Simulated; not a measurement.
C4H12N, charge +1, triplet, at a GFN2-xTB geometry of the parent state (a higher spin typed on purpose: for a closed-shell molecule this is an excited state); PBE0/STO-3G run with an electronic-structure code.

The input:
Input:
```yaml
crystal:
  periodic: [false, false, false]
  atoms:
    - {symbol: C, position_ang: [2.32118577, 0.48145458, 0.31698878]}
    - {symbol: C, position_ang: [0.96756250, -0.17322352, 0.51847328]}
    - {symbol: N, position_ang: [0.08849413, 0.08751644, -0.65705893]}
    - {symbol: C, position_ang: [-1.25486981, -0.56366406, -0.60952128]}
    - {symbol: C, position_ang: [-2.15389824, 0.08556691, 0.42568360]}
    - {symbol: H, position_ang: [2.82837580, 0.08491368, -0.55958623]}
    - {symbol: H, position_ang: [2.95005381, 0.28265233, 1.17969692]}
    - {symbol: H, position_ang: [2.22997426, 1.56038370, 0.21639354]}
    - {symbol: H, position_ang: [1.07575142, -1.25364395, 0.62804078]}
    - {symbol: H, position_ang: [0.48229329, 0.22374059, 1.41004296]}
    - {symbol: H, position_ang: [-0.04377017, 1.10424493, -0.74172856]}
    - {symbol: H, position_ang: [0.59069458, -0.22438923, -1.49748750]}
    - {symbol: H, position_ang: [-1.70677435, -0.47369107, -1.59925128]}
    - {symbol: H, position_ang: [-1.11223351, -1.62257605, -0.38810757]}
    - {symbol: H, position_ang: [-3.14459500, -0.35452648, 0.35870007]}
    - {symbol: H, position_ang: [-1.79437736, -0.07388486, 1.43770990]}
    - {symbol: H, position_ang: [-2.25473300, 1.15335782, 0.24524340]}
basis:
  gaussian:
    orbitals: STO-3G
hamiltonian:
  xc: pbe0
total_charge: 1
magnetization: {spin_polarized: false, initial_magnetization: 2}
```

It wrote (shortened):

```
Functional definition: PBE0
524 factors; integrals over basis functions are off by at most 4.1e-5 eV
mean field evaluation 1: about -5737.3204 eV, gradient 1.7e1 eV
mean field evaluation 2: about -5737.3206 eV, gradient 1.7e1 eV
mean field evaluation 4: about -5737.0790 eV, gradient 1.4e1 eV
mean field evaluation 8: about -5738.3856 eV, gradient 2.0e-1 eV
mean field evaluation 16: about -5738.3863 eV, gradient 1.5e-2 eV
mean field evaluation 32: about -5738.2009 eV, gradient 2.0e0 eV
mean field -5738.38602455 eV, -210.8817967845 hartree, gradient 2.8e-6 eV, S^2 2.000000; 8 other end points of the search recorded, 0 dependent functions left out
reference -5738.38604693 eV, -210.8817976071 hartree; 22, 20 occupied and 15, 17 virtual orbitals, 524 factors
Total energy: -5738.38604693 eV, -210.8817976071 hartree
```
